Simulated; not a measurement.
Species: No48+. Configuration: [Kr] 4d10 4f8. Calculated with a radial shooting solver on a logarithmic mesh with Libxc functionals: non-relativistic Kohn-Sham, LDA (Slater exchange, Perdew-Wang correlation), spin-unpolarised, spherical densities, point nucleus; relativity is left out, which matters for an element this heavy.

Normalised radial functions P(r) = r R(r), r in bohr:

r	4f
0.001572	0.0000
0.002031	0.0000
0.002624	0.0000
0.003389	0.0000
0.004413	0.0000
0.005701	0.0001
0.007364	0.0002
0.009513	0.0005
0.01229	0.0014
0.016	0.0036
0.02067	0.0090
0.0267	0.0218
0.03449	0.0506
0.04455	0.1120
0.05801	0.2385
0.07494	0.4605
0.0968	0.8117
0.125	1.2807
0.1615	1.7661
0.2086	2.0680
0.2717	1.9766
0.3509	1.4788
0.4533	0.8164
0.5856	0.3039
0.7564	0.0675
0.985	0.0071
1.272	0.0003
1.644	0.0000

4f: eigenvalue -2565.3 eV, 0 radial nodes, <r> = 0.266 bohr, 90 % of the charge inside 0.397 bohr.

Timing: the run behind this took 0.08 s (wall time) on one thread (processor not recorded).
